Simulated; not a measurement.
**A barrier at the coupled-cluster level**

Start structure (CH8BNS, singlet), relaxed at PBE0-D4/def2-TZVP:

```tsv
atom	x (Å)	y (Å)	z (Å)
B1	-1.1293	-0.5583	0.1273
S2	-0.3775	-1.7427	1.3968
H3	-1.1417	-0.9780	-1.0050
H4	-2.2073	-0.1945	0.5363
H5	-0.1419	1.1267	1.0500
N6	-0.2240	0.7998	0.0899
C7	1.1168	0.6425	-0.4917
H8	0.5263	-2.3609	0.6204
H9	-0.7472	1.5055	-0.4220
H10	1.6511	-0.1008	0.0978
H11	1.0083	0.2758	-1.5112
H12	1.6664	1.5848	-0.4885
```

The step: CH₅N ([CH3][NH2]) + BH₃S ([BH2][SH]) → CH₆BN ([BH2][NH][CH3]) + H₂S; bonds formed: S2–H5; dative contacts that become bonds: B1–N6; bonds broken: B1–S2, H5–N6. Program: an electronic-structure code. Basis: def2-TZVPP and def2-QZVPP. Cores are frozen in the correlated methods. Extrapolation: Hartree–Fock as exp(−7.88 √X), correlation as X^−2.97. Energies below are by CCSD(T) at an estimated basis limit (MP2 extrapolated from triple and quadruple zeta, plus CCSD(T) − MP2 in triple zeta).

Task: What are the electronic barrier and the energy of the step, from the start structure to the end structure? (To be estimated.)

Result: By the calculation: Barrier 143.9 kJ/mol; step energy 42.5 kJ/mol (uphill); reverse barrier, their difference, 101.4 kJ/mol. Barrier and step energy count from the start structure, the reverse barrier from the end structure.

The saddle point: One imaginary mode of 936i cm⁻¹.
```tsv
pair	start (Å)	saddle (Å)	end (Å)
B1–N6	1.63	1.51	1.38
S2–H5	2.90	1.49	1.34
B1–S2	1.89	2.21	4.19
H5–N6	1.02	1.54	2.55
```

Zero-point energy (harmonic, PBE0-D4): ZPE is 264.9 kJ/mol at the start and 242.9 kJ/mol at the saddle, so the barrier goes from 143.9 to 121.9 kJ/mol.

First-order rate constant out of the start structure at 498 K by transition-state theory, with harmonic vibrational free energies alone and no tunnelling: ΔA‡ = 120.4 kJ/mol, so k = (kB T/h) exp(−ΔA‡/kB T) ≈ 10^0 s⁻¹ (an order of magnitude at best: rotation, the number of equivalent paths and anharmonicity are left out).

T1 diagnostic: at most 0.012.

Labels in which every atom is bracketed show which atoms are joined, not bond orders.

For scale, one of the runs: CCSD(T)/def2-TZVPP, 247 basis functions (an equivalent command: `dft run in.yaml --threads 4`). Hardware: 4 CPU threads, shared host. Wall time 93 s; peak host memory 5.1 GiB.
